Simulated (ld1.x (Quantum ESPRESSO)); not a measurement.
## PBE PAW dataset for Ac, fully relativistic all-electron reference.

The input file (ld1.x (Quantum ESPRESSO) 7.5):

```
&input
   title='Ac', zed=89., rel=2, dft='PBE', iswitch=3,
   config='[Rn] 5f0 6d1 7s1 7p1', rel_dist='average',
   nld=7, rlderiv=5.10, eminld=-5.0, emaxld=5.0, deld=0.02
 /
 &inputp
   pseudotype=3, lpaw=.true., tm=.true., lloc=-2, rcloc=3.00,
   nlcc=.true., new_core_ps=.true.,
   which_augfun='BESSEL', rmatch_augfun=0.25,
   file_pseudopw='Ac.UPF', file_wfcaegen='ae.wfc', file_wfcncgen='nc.wfc', file_beta='beta', file_chi='chi', file_wfcusgen='us.wfc'
 /
8
6S  1  0   2.00   0.00  2.00  2.40  0.0
7S  2  0   1.00   0.00  2.00  2.40  0.0
6P  2  1   6.00   0.00  2.55  3.45  0.0
7P  3  1   1.00   0.00  2.55  3.45  0.0
6D  3  2   1.00   0.00  3.35  4.70  0.0
6D  3  2   0.00   1.85  3.35  4.70  0.0
5F  4  3   0.00   0.00  0.35  0.45  0.0
5F  4  3   0.00   5.00  0.35  0.45  0.0
 &test
   configts(1)='5f0 6s2 6p6 6d1 7s1 7p1'
 /
```

Command:

```bash
ld1.x < Ac.in > Ac.out
```

Resulting log (shortened: banner, matrices, multipoles, cross overlaps and the repeated all-electron block are left out):

```
[... start of the log left out ...]

     Wfc 6D LC norm =  0.99994310 SC norm =  0.00005688 missing  0.00000002
     Speed at rcutus      0.162 a.u.,  v/c =  0.001179,  (v/c)^2 =  0.00000139

     Wfc 6D LC norm =  0.99994903 SC norm =  0.00005024 missing  0.00000073
     Speed at rcutus      0.184 a.u.,  v/c =  0.001341,  (v/c)^2 =  0.00000180

     Wfc 5F LC norm =  0.99981822 SC norm =  0.00018178 missing  0.00000000
     Speed at rcutus      0.323 a.u.,  v/c =  0.002361,  (v/c)^2 =  0.00000557

     Wfc 5F LC norm =  0.99983176 SC norm =  0.00016797 missing  0.00000027
     Speed at rcutus      0.432 a.u.,  v/c =  0.003154,  (v/c)^2 =  0.00000995
      Wfc-us  6S rcutus= 2.426  Estimated cut-off energy=     9.34 Ry
      Wfc-us  7S rcutus= 2.426  Estimated cut-off energy=    18.51 Ry
      Wfc-us  6P rcutus= 3.443  Estimated cut-off energy=     7.55 Ry
      Wfc-us  6P rcutus= 3.443  Estimated cut-off energy=     7.36 Ry
      Wfc-us  7P rcutus= 3.443  Estimated cut-off energy=    14.10 Ry
      Wfc-us  7P rcutus= 3.443  Estimated cut-off energy=    13.70 Ry
      Wfc-us  6D rcutus= 4.648  Estimated cut-off energy=     5.46 Ry
      Wfc-us  6D rcutus= 4.648  Estimated cut-off energy=     5.43 Ry
      Wfc-us  6D rcutus= 4.648  Estimated cut-off energy=     7.21 Ry
      Wfc-us  6D rcutus= 4.648  Estimated cut-off energy=     7.02 Ry
      Wfc-us  5F rcutus= 0.454  Estimated cut-off energy=   980.48 Ry
      Wfc-us  5F rcutus= 0.454  Estimated cut-off energy=   956.53 Ry
      Wfc-us  5F rcutus= 0.454  Estimated cut-off energy=  1077.12 Ry
      Wfc-us  5F rcutus= 0.454  Estimated cut-off energy=  1813.54 Ry

     Required augmentation: BESSEL   radius:    0.250000
     Suggested rho cutoff for augmentation:2423.84 Ry

 %%%%%%%%%%%%%%%%%%%%%%%%%%%%%%%%%%%%%%%%%%%%%%%%%%%%%%%%%%%%%%%%%%%%%%%%%%%%%%
     Error in routine new_paw_hamiltonian (1):
     negative rho
 %%%%%%%%%%%%%%%%%%%%%%%%%%%%%%%%%%%%%%%%%%%%%%%%%%%%%%%%%%%%%%%%%%%%%%%%%%%%%%

     stopping ...
```

The run stopped because the spherical valence density built from the smooth waves and the augmentation charge turned negative at some radius.

The run took about 0.36 s on one core of a shared server CPU.
